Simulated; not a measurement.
Species: H2BFN, SMILES `N[B-]F` (charge -1, multiplicity 3).

**Question.** Give a relaxed geometry from the program with B3LYP-D3(BJ)/def2-TZVPD.

**Answer.** This is not unique; one that fits is the end point of this relaxation (other conformers can exist; outside a Z-matrix the atoms follow the SMILES, hydrogens last).
Z-matrix (Å, degrees):
```
N
H 1 1.0115
H 1 1.0208 2 113.02
B 1 1.3777 2 124.24 3 -179.96
F 4 1.3418 1 125.23 2 -0.02
```
